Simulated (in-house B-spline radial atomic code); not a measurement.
The outermost shell (largest non-relativistic mean radius) with and without relativity; Dirac values are averaged over j. Computed with a radial B-spline atomic code at the basis-set limit: non-relativistic Hartree-Fock and Dirac-Hartree-Fock, averages of the configuration (point nuclei without relativity, finite nuclei with it).

For ions that NIST doesn't list, the configuration is carried over from the isoelectronic series.

```
ion           configuration  outermost shell  radius non-relativistic (bohr)  radius Dirac (bohr)  radius change (%)  level non-relativistic (eV)  level Dirac (eV)  spin-orbit splitting (eV)
Li+                     1s2               1s                         0.57237              0.57229          -0.013367                      -75.984           -75.991                          -
Ti+            [Ar] 3d2 4s1               4s                          3.3466               3.3257             -0.624                      -12.699           -12.785                          -
Mo+                [Kr] 4d5                ?                               ?                    ?                  ?                            ?                 ?                          ?
 I+       [Kr] 4d10 5s2 5p4                ?                               ?                    ?                  ?                            ?                 ?                          ?
Hf+       [Xe] 4f14 5d1 6s2               6s                          3.5096                3.263             -7.027                      -12.526           -13.573                          -
Pb+  [Xe] 4f14 5d10 6s2 6p1                ?                               ?                    ?                  ?                            ?                 ?                          ?
Th+            [Rn] 6d1 7s2               7s                          4.3245               3.8783            -10.317                      -10.187           -11.531                          -
Pa+            [Rn] 5f2 7s2               7s                          4.3992               3.9416            -10.401                       -9.950           -11.175                          -
Cn+      [Rn] 5f14 6d10 7s1               7s                          3.2944               2.3741            -27.937                      -13.290           -21.268                          -
Mc+  [Rn] 5f14 6d10 7s2 7p2               7p                          3.1891               2.9603            -7.1752                      -13.797           -14.864                     6.7978
```

(1) Fill in the row of Mo+.

(2) Fill in the row of I+.

(3) Fill in the row of Pb+.

## Answers

(1) outermost shell: 4d; radius non-relativistic (bohr): 1.844; radius Dirac (bohr): 1.8669; radius change (%): 1.2415; level non-relativistic (eV): -15.229; level Dirac (eV): -14.958; spin-orbit splitting (eV): 0.2071.

(2) outermost shell: 5p; radius non-relativistic (bohr): 2.3614; radius Dirac (bohr): 2.3364; radius change (%): -1.0555; level non-relativistic (eV): -19.461; level Dirac (eV): -19.529; spin-orbit splitting (eV): 1.2136.

(3) outermost shell: 6p; radius non-relativistic (bohr): 3.1439; radius Dirac (bohr): 3.0383; radius change (%): -3.3584; level non-relativistic (eV): -13.209; level Dirac (eV): -13.402; spin-orbit splitting (eV): 1.758.

Timing: 20 timed runs behind this took 0.02 to 3.2 s of wall time each (median 0.24 s), on one thread (processor not recorded).
